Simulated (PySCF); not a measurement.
PySCF 2.14 output of an unrestricted PBEsol calculation on a single atom or ion in cc-pVTZ-X2C (11s10p8d6f3g1h, 161 functions), with the spin-free X2C one-electron Hamiltonian (Gaussian nucleus):

```
SCF conv_tol = 1e-09
number electrons alpha = 51  beta = 46
    J. P. Perdew, A. Ruzsinszky, G. I. Csonka, O. A. Vydrov, G. E. Scuseria, L. A. Constantin, X. Zhou, and K. Burke.,  Phys. Rev. Lett. 100, 136406 (2008)
    J. P. Perdew, A. Ruzsinszky, G. I. Csonka, O. A. Vydrov, G. E. Scuseria, L. A. Constantin, X. Zhou, and K. Burke.,  Phys. Rev. Lett. 100, 136406 (2008)
cycle= 1 E= -32936.7686504859  delta_E= -0.0308  |g|= 0.303  |ddm|= 0.356
cycle= 2 E= -32936.7401000028  delta_E= 0.0286  |g|= 0.577  |ddm|= 0.247
cycle= 3 E= -32936.7787184905  delta_E= -0.0386  |g|= 0.0141  |ddm|= 0.153
cycle= 4 E= -32936.7787336899  delta_E= -1.52e-05  |g|= 0.00369  |ddm|= 0.00322
cycle= 5 E= -32936.7787362264  delta_E= -2.54e-06  |g|= 0.000368  |ddm|= 0.00185
cycle= 6 E= -32936.7787362549  delta_E= -2.85e-08  |g|= 4.18e-05  |ddm|= 0.000257
cycle= 7 E= -32936.7787362553  delta_E= -3.57e-10  |g|= 9.57e-06  |ddm|= 3.49e-05
converged SCF energy = -32936.7787362553  <S^2> = 8.7510192  2S+1 = 6.0003397
```

The run itself started from symmetry-adapted Hartree-Fock orbitals and held the occupation by maximum overlap, on a logarithmic radial grid, so the iterations belong to that start.

Task: Which element, charge and spin multiplicity is this?

Result: Cf⁺ (californium, charge +1), multiplicity 6; the state was [Rn] 5f10 7s1, one real determinant.

⟨L²⟩ = 34.01 against 42 for a pure I term, so this real determinant mixes terms. Spin-orbit coupling, absent here, splits the open shell strongly.
